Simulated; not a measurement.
Reactions of C2H8FNSi, SMILES `CC(F)[SiH2]N`.

Isolated molecules relaxed with PBE0-D4/def2-TZVP; ΔE leaves out vibrations. CBS: MP2 limit from def2 TZ/QZ plus the TZ coupled-cluster correction, frozen cores. This one scheme is used for every species. def2 core potentials past Kr. For As, Ge, Te outer-core shells are correlated without core-valence functions, which leaves a few kJ/mol of doubt a bond. Scalar relativity is left out up to krypton. One conformer a species, not always the lowest.

```json
{"reaction": "`CC(F)[SiH2]N` + `B[TeH]` → `B[Te][SiH2]N` + `CCF`", "HF/CBS(def2) (kJ/mol)": "-80", "MP2/CBS(def2) (kJ/mol)": "-92"}
{"reaction": "`CC(F)[SiH2]N` + `SS` → `N[SiH2]SS` + `CCF`", "HF/CBS(def2) (kJ/mol)": "-94", "MP2/CBS(def2) (kJ/mol)": "-101"}
{"reaction": "`CC(F)[SiH2]N` + H₂S → `CC(F)S` + `N[SiH3]`", "HF/CBS(def2) (kJ/mol)": "19", "MP2/CBS(def2) (kJ/mol)": "20"}
{"reaction": "`CC(F)[SiH2]N` + `N=CO` → `CC(F)OC=N` + `N[SiH3]`", "HF/CBS(def2) (kJ/mol)": "9", "MP2/CBS(def2) (kJ/mol)": "29"}
{"reaction": "`CC(F)[SiH2]N` + `C[AsH][SiH3]` → `CC[AsH][SiH3]` + `N[SiH2]CF`", "HF/CBS(def2) (kJ/mol)": "16", "MP2/CBS(def2) (kJ/mol)": "14"}
{"reaction": "`CC(F)[SiH2]N` + CH₃NH₂ → `CN[SiH2]N` + `CCF`", "HF/CBS(def2) (kJ/mol)": "-98", "MP2/CBS(def2) (kJ/mol)": "-88"}
{"reaction": "`CC(F)[SiH2]N` + `N[SiH](O)F` → `CO[SiH](N)F` + `N[SiH2]CF`", "HF/CBS(def2) (kJ/mol)": "54", "MP2/CBS(def2) (kJ/mol)": "77"}
{"reaction": "`CC(F)[SiH2]N` + `[NH2][GeH3]` → `N[SiH2][GeH2][NH2]` + `CCF`", "HF/CBS(def2) (kJ/mol)": "-24", "MP2/CBS(def2) (kJ/mol)": "-27"}
{"reaction": "`CC(F)[SiH2]N` + `N[SiH](O)O` → `N[SiH2]O[SiH](N)O` + `CCF`", "HF/CBS(def2) (kJ/mol)": "-168", "MP2/CBS(def2) (kJ/mol)": "-154"}
```

Task: Give the CCSD(T)/CBS values in the same order. (Estimate.)

Result: the program gave: -83, -95, 22, 25, 15, -85, 71, -28, -152 kJ/mol.

Largest T1 diagnostic: 0.015, for `B[TeH]`.

Wall-clock times of runs on species here (3 to 14 atoms): PBE0-D4/def2-TZVP relaxation (22 runs), 0.6 to 56 s each on 2 to 4 threads, plus one NVIDIA H100 GPU for one of the runs; PBE0-D4/def2-TZVP vibrational analysis (18 runs), 2.9 s to 4.3 min each on 2 to 4 threads. They ran on various AMD EPYC, Arm Neoverse and Intel Xeon processors (where recorded). Some hosts and some GPUs were shared, so the times are rough. The program was a development build.
